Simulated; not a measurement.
Reactions of `N[SiH]1NCN1`.

Computed with an electronic-structure code on PBE0-D4/def2-TZVP structures; ΔE is electronic, products minus reactants. CCSD(T)/CBS adds triple-zeta CCSD(T) − MP2 to the extrapolated MP2 energy (def2 sets, frozen cores). This one scheme is used for every species, atoms too. No spin–orbit coupling; open shells (•) take unrestricted orbitals. Spin–orbit coupling would lower the free atoms: a little for C, Si. Bonds to Ga are less sure, by a few kJ/mol each and by 10 to 20 or more in all where they break to atoms, as the def2 sets lack core-valence functions. Scalar relativity is left out up to krypton. One conformer a species, not always the lowest.

```json
{"reaction": "`N[SiH]1NCN1` → `NC1(N)N[SiH2]1`", "MP2/CBS(def2) (kJ/mol)": "274", "CCSD(T)/CBS(def2) (kJ/mol)": "267"}
{"reaction": "`N[SiH]1NCN1` → `N=C(N)[SiH2]N`", "MP2/CBS(def2) (kJ/mol)": "111", "CCSD(T)/CBS(def2) (kJ/mol)": "101"}
{"reaction": "`N[SiH]1NCN1` → `N=C[SiH](N)N`", "MP2/CBS(def2) (kJ/mol)": "42", "CCSD(T)/CBS(def2) (kJ/mol)": "31"}
{"reaction": "`N[SiH]1NCN1` → C• + 7 H• + 3 N• + Si•", "MP2/CBS(def2) (kJ/mol)": "4461", "CCSD(T)/CBS(def2) (kJ/mol)": "4395"}
{"reaction": "`N[SiH]1NCN1` + `O=[CH][GaH2]` → `O=C[SiH]1NCN1` + `[NH2][GaH2]`", "MP2/CBS(def2) (kJ/mol)": "18", "CCSD(T)/CBS(def2) (kJ/mol)": "18"}
{"reaction": "`N[SiH]1NCN1` + SiH₄ → `[SiH3][SiH]1NCN1` + NH₃", "MP2/CBS(def2) (kJ/mol)": "104", "CCSD(T)/CBS(def2) (kJ/mol)": "97"}
{"reaction": "`N[SiH]1NCN1` + `C=O` → `O=C[SiH]1NCN1` + NH₃", "MP2/CBS(def2) (kJ/mol)": "103", "CCSD(T)/CBS(def2) (kJ/mol)": "99"}
{"reaction": "`N[SiH]1NCN1` → `N/C=N/[SiH2]N`", "MP2/CBS(def2) (kJ/mol)": "37", "CCSD(T)/CBS(def2) (kJ/mol)": "32"}
{"reaction": "`N[SiH]1NCN1` + `[CH3][Al]([OH])[SiH3]` → `[SiH3][SiH]1NCN1` + `[CH3][Al]([NH2])[OH]`", "MP2/CBS(def2) (kJ/mol)": "9", "CCSD(T)/CBS(def2) (kJ/mol)": "10"}
```

Largest T1 diagnostic: 0.017, for `O=[CH][GaH2]`.

Wall-clock times of runs on species here (4 to 13 atoms): PBE0-D4/def2-TZVP relaxation (14 runs), 2 s to 3.8 min each; PBE0-D4/def2-TZVP vibrational analysis (8 runs), 4 s to 3.1 min each. They ran on 2 to 4 threads of various AMD EPYC, Arm Neoverse and Intel Xeon processors (where recorded). Some hosts were shared with other jobs. The program was a development build.
